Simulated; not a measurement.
`[F][GeH2][GeH3]` + `C=CNCC` → `[CH3][GeH2][GeH3]` + `C=CNCF`  (formal exchange of groups at a Ge–F bond)

Gas-phase electronic energies from the program, PBE0-D4/def2-TZVP geometries. CBS: MP2 limit from def2 TZ/QZ plus the TZ coupled-cluster correction, frozen cores. Functionals use def2-TZVPP. For Ge outer-core shells are correlated without core-valence functions, which leaves a few kJ/mol of doubt a bond. Scalar relativity is left out up to krypton. One conformer a species, not always the lowest.

```tsv
species	PBE0-D4 energy (Eh)
`[F][GeH2][GeH3]`	-4256.31231
`C=CNCC`	-212.39718
`[CH3][GeH2][GeH3]`	-4196.36936
`C=CNCF`	-272.31295
```

**Question.** Work out ΔE.

**Answer.** ΔE = (-4196.36936) + (-272.31295) − (-4256.31231) − (-212.39718) = 0.02718 Eh = +71.4 kJ/mol. CCSD(T)/CBS gives +74.7 kJ/mol.

Largest T1 diagnostic among the species: 0.012.

In def2-TZVPP, CCSD(T) changes the Hartree–Fock value by −12.5 kJ/mol (the triples alone add −1.4 kJ/mol) and MP2 changes it by −8.7 kJ/mol.

Wall-clock times of runs on species here: PBE0-D4/def2-TZVP vibrational analysis (2 runs), 56 s to 2.5 min each. They ran on 4 threads of Arm Neoverse V2 (where recorded). Some shared hosts; development build.
